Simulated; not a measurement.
The numbers below are computed, except where a source is named.
All-electron atom: Rf in [Rn] 5f14 6d3 7s1 (not the ground configuration). Code: a radial shooting solver on a logarithmic mesh with Libxc functionals. Model: scalar-relativistic Kohn-Sham, SCAN, spin-unpolarised, spherical densities, finite nucleus; meta-GGA in the generalised Kohn-Sham scheme; Fermi nuclear charge, rms radius 5.95 fm (estimated from 0.836 A^(1/3) + 0.57 fm).

Normalised radial functions P(r) = r R(r), r in bohr:

```
   r/bohr * 5d, o 6p, + 7s (the largest magnitude, 1.43, reaches the edge; | marks zero, & curves that meet)
 0.002029                             &+
 0.002794                             &+
 0.003817                             *&
 0.005257                             *&
 0.007239                             *&
  0.00997                             & o
  0.01362                             +* o
  0.01876                            +| *o
  0.02583                            +|  &
  0.03557                            +|  o  *
   0.0486                             &        *
  0.06692                          o  |+         *
  0.09216                        o    | +       *
   0.1269                           o + *
   0.1734                   *       + |   o
   0.2388              *            + |     o
   0.3288                         *  o| +
   0.4528                    o        |   +            *
   0.6186                        o   +|                          *
    0.852                        +    |        o          *
    1.173                          +  |        *        o
    1.616                             | * +           o
    2.207                             *        o+
     3.04                             *  o        +
    4.186                             *o      +
    5.765                             &   +
    7.876                             &+
    10.85                             &
```

5d: eigenvalue -170.94 eV, 2 radial nodes at r = 0.132, 0.351 bohr, <r> = 0.686 bohr, 90 % of the charge inside 0.993 bohr. 6p: eigenvalue -32.772 eV, 4 radial nodes at r = 0.0503, 0.143, 0.322, 0.709 bohr, <r> = 1.48 bohr, 90 % of the charge inside 2.15 bohr. 7s: eigenvalue -5.614 eV, 6 radial nodes at r = 0.0121, 0.0514, 0.133, 0.288, 0.597, 1.37 bohr, <r> = 3.31 bohr, 90 % of the charge inside 4.93 bohr.

Run time: the calculation behind this took 0.37 s (wall time) on one thread (processor not recorded).
